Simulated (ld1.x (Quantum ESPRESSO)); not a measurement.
## Pseudopotential generation for calcium: ultrasoft, PBE, scalar-relativistic.

* Element: calcium
* Generator: ld1.x (Quantum ESPRESSO) 7.5
* Type: ultrasoft
* Functional: PBE
* Relativity: scalar-relativistic
* Frozen core: [Ne]
* Valence charge: 10
* Reference configuration: 3s2 3p6 3d0 4s0 4p0 (charge +2)
* Partial waves: 3s (bound): rcut 1.70, rcutus 2.00 bohr; 4s (bound, empty): rcut 1.70, rcutus 2.00 bohr; 3p (bound): rcut 2.05, rcutus 2.35 bohr; 4p (bound, empty): rcut 2.05, rcutus 2.35 bohr; 3d (bound, empty): rcut 2.20, rcutus 2.90 bohr; 3d channel at 3.15 Ry: rcut 2.20, rcutus 2.90 bohr
* Local potential: all-electron potential smoothed inside 1.60 bohr (lloc = -1)
* Core correction: Bessel-smoothed model core inside 1.50 bohr
* Augmentation charge: PSQ, radius 1.25 bohr

(1) Is a potential produced?

Results:

(1) No. ld1.x (Quantum ESPRESSO) 7.5 stopped with "chargeps: negative rho": the spherical valence density built from the smooth waves and the augmentation charge turned negative at some radius.

The run behind this lasted 0.12 s of wall time on one thread (processor not recorded).
